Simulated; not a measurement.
The actinium ion Ac17+, configuration [Xe] 4f14 5d4 (the NIST ground configuration).

All-electron calculation, Dirac Kohn-Sham, relativistic LDA (MacDonald-Vosko exchange, VWN5 correlation), spin-unpolarised, spherical densities, finite nucleus; open shells fill j = l - 1/2 first; Fermi nuclear charge, rms radius 5.6697 fm. Program: a radial shooting solver on a logarithmic mesh with Libxc functionals.

Energy parts (hartree):
total: -25605.9312
kinetic: 30675.9562
electron-nucleus: -64655.9853
Hartree: 8738.2297
exchange-correlation: -364.1318

Orbitals (lengths in bohr, moments of r in powers of bohr):
\begin{tabular}{lrrrr}
orbital & occ. & eigenvalue (hartree) & <r^4> & <r^2> \\ \hline
1s1/2 & 2 & -3905.597 & 2.380e-07 & 0.0002903 \\
2s1/2 & 2 & -731.1600 & 0.00003278 & 0.004295 \\
2p1/2 & 2 & -705.6505 & 0.00001889 & 0.002977 \\
2p3/2 & 4 & -588.0339 & 0.00003370 & 0.004143 \\
3s1/2 & 2 & -191.5313 & 0.001165 & 0.02772 \\
3p1/2 & 2 & -179.7797 & 0.0009917 & 0.02495 \\
3p3/2 & 4 & -152.8664 & 0.001513 & 0.03110 \\
3d3/2 & 4 & -133.7784 & 0.0009634 & 0.02339 \\
3d5/2 & 6 & -128.1843 & 0.001090 & 0.02504 \\
4s1/2 & 2 & -56.50344 & 0.02395 & 0.1292 \\
4p1/2 & 2 & -51.22494 & 0.02450 & 0.1292 \\
4p3/2 & 4 & -44.28004 & 0.03609 & 0.1573 \\
4d3/2 & 4 & -35.72010 & 0.03832 & 0.1575 \\
4d5/2 & 6 & -34.41856 & 0.04271 & 0.1666 \\
4f5/2 & 6 & -23.13840 & 0.04686 & 0.1620 \\
4f7/2 & 8 & -22.80542 & 0.04934 & 0.1665 \\
5s1/2 & 2 & -20.90007 & 0.3994 & 0.5380 \\
5p1/2 & 2 & -18.82426 & 0.4661 & 0.5780 \\
5p3/2 & 4 & -17.06660 & 0.6501 & 0.6849 \\
5d3/2 & 4 & -13.87306 & 0.9212 & 0.8065 \\
5d5/2 & 0 & -13.57434 & 1.002 & 0.8420 \\
6s1/2 & 0 & -10.59717 & 4.129 & 1.761 \\
6p1/2 & 0 & -9.72951 & 4.979 & 1.929 \\
6p3/2 & 0 & -9.09300 & 6.423 & 2.194 \\
\end{tabular}

The highest occupied level is 5d3/2 at -377.51 eV. The electron density at the nucleus is 4.762e+06 e/bohr^3. For comparison, the ionisation energy in NIST's Atomic Spectra Database is 390 eV (theoretical). In exact Kohn-Sham theory the highest level is minus the ionisation energy, but local and semilocal functionals leave it too shallow, through self-interaction and a potential that decays too fast; potentials with the right tail come closer. The density falls to 0.001 e/bohr^3 at r = 1.89 bohr. Summed over all electrons, <r^2> = 13.78 bohr^2, which gives a Langevin (diamagnetic) susceptibility term of -10.9 x 10^-6 cm^3/mol.

Beside tabulated values, note that spin-unpolarised runs miss the spin-polarisation part of the exchange energy of open shells.

The calculation behind this took 0.14 s on one thread (processor not recorded).
